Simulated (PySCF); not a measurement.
## Computed structure and properties of RaF2(NH3)

System: RaF2(NH3) (singlet); start: displaced along the imaginary mode (C1). Method: PySCF 2.14.0, RKS PBE, Ra CRENBL with ECP78, F def2-SVP, N def2-SVP, H def2-SVP; non-relativistic Hamiltonian with scalar-relativistic core potentials where named; density fitting; no spin-orbit coupling.

Input of the relaxation:

```python
mol = gto.M(atom='''
Ra     0.12382     0.20657     0.23789
F      1.43664    -1.11898    -1.15024
F     -1.72916     0.60127    -1.16684
N     -1.29755    -2.14267    -0.51220
H     -1.97812    -2.92626    -0.39586
H     -1.76401    -1.39266    -1.08606
H     -0.48451    -2.47934    -1.07303''',
    basis={'Ra': 'CRENBL', 'F': 'def2-SVP', 'N': 'def2-SVP', 'H': 'def2-SVP'},
    ecp={'Ra': 'CRENBL'},
    charge=0, spin=0)
mf = dft.RKS(mol, xc='PBE')
mf.grids.atom_grid = (50, 194)
mf = mf.density_fit()  # fitting sets: Ra AutoAux, F def2-universal-JKFIT, N def2-universal-JKFIT, H def2-universal-JKFIT
mf.conv_tol = 1e-08; mf.max_cycle = 55
mf.kernel(dm0)  # dm0: converged density of the start geometry
# quasi-Newton relaxation in Cartesian coordinates to a largest gradient under 0.00045 Eh/bohr, steps kept in the point group
```

Run from Python with OMP_NUM_THREADS=2; the lines above give its settings. Where DIIS fails, smearing, a level shift and second-order steps follow.
It took 42 s on 2 threads of Arm Neoverse N1, on a shared host, from the converged density of the start.

Course of the relaxation:

```
step  energy above end (eV)  largest force component within the symmetry (eV/Å)
   0                 0.0171                                               0.521
   1                 0.0028                                               0.064
   2                 0.0020                                               0.054
   3                 0.0012                                               0.049
   4                 0.0010                                               0.038
   5                 0.0007                                               0.017
   6                 0.0004                                               0.012
   7                 0.0002                                               0.017
   8                 0.0001                                               0.023
   9                 0.0000                                               0.019
```

Relaxed geometry (C1):

```xyz
7

Ra    0.1325    0.2044    0.2404
F     1.4691   -1.1204   -1.1302
F    -1.6984    0.5998   -1.1878
N    -1.3171   -2.1366   -0.5136
H    -1.9298   -2.9495   -0.3845
H    -1.8294   -1.4210   -1.0679
H    -0.5199   -2.4287   -1.1026
```

```json
{"contact": "Ra1–F2 (F)", "Å": "2.328"}
{"contact": "Ra1–F3 (F)", "Å": "2.355"}
{"contact": "Ra1–N4 (NH3)", "Å": "2.855"}
```

On the finer grid (75, 302):

- HOMO: -5.64 eV
- LUMO: -1.74 eV
- Dipole about the centre of mass: 6.00 D
- Set of Mulliken populations of Ra1 outside the core potential: s 2.15, p 6.15, d 0.76
- D3(BJ) dispersion energy (not in the energies): -0.101 eV

| atom | Mulliken (e) | Löwdin (e) | spin (e) |
| --- | --- | --- | --- |
| Ra1 | 0.93 | 0.76 | 0.00 |
| F2 | -0.51 | -0.45 | 0.00 |
| F3 | -0.51 | -0.45 | 0.00 |
| N4 | -0.30 | -0.11 | 0.00 |
| H5 | 0.12 | 0.08 | 0.00 |
| H6 | 0.13 | 0.08 | 0.00 |
| H7 | 0.14 | 0.09 | 0.00 |

On the grid (50, 194), as all that follows. Harmonic modes: a minimum within the noise of the softest modes; lowest 13 cm⁻¹ (negative: unstable), highest 3521 cm⁻¹, zero-point energy 1.056 eV.

Taking off one F (charge -1, singlet; the rest: singlet) in vacuum, both parts rigid, costs 9.23 eV; the small basis without counterpoise inflates it. Most of it is the attraction of opposite charges; other ways to part are cheaper, and one spin state was tried for the rest.

Rigid scan of F along the line from its metal:

(distance to F2 (Å), energy (eV)): (2.03, 0.809), (2.13, 0.321), (2.23, 0.066), (2.33, 0.000), (2.43, 0.049), (2.53, 0.183), (2.73, 0.575), (3.03, 1.256), (3.43, 2.101), (3.93, 2.949)

Taking off one NH3 (charge 0, singlet; the rest: singlet) in vacuum, both parts rigid, costs 1.03 eV; the small basis without counterpoise inflates it.

Rigid scan of NH3 along the line from its metal:

```tsv
distance to N4 (Å)	energy (eV)
2.55	0.223
2.65	0.085
2.75	0.018
2.85	0.000
2.95	0.016
3.05	0.053
3.25	0.160
3.55	0.335
3.95	0.531
4.45	0.702
```

One start shape was tried, so this needn't be the lowest isomer.
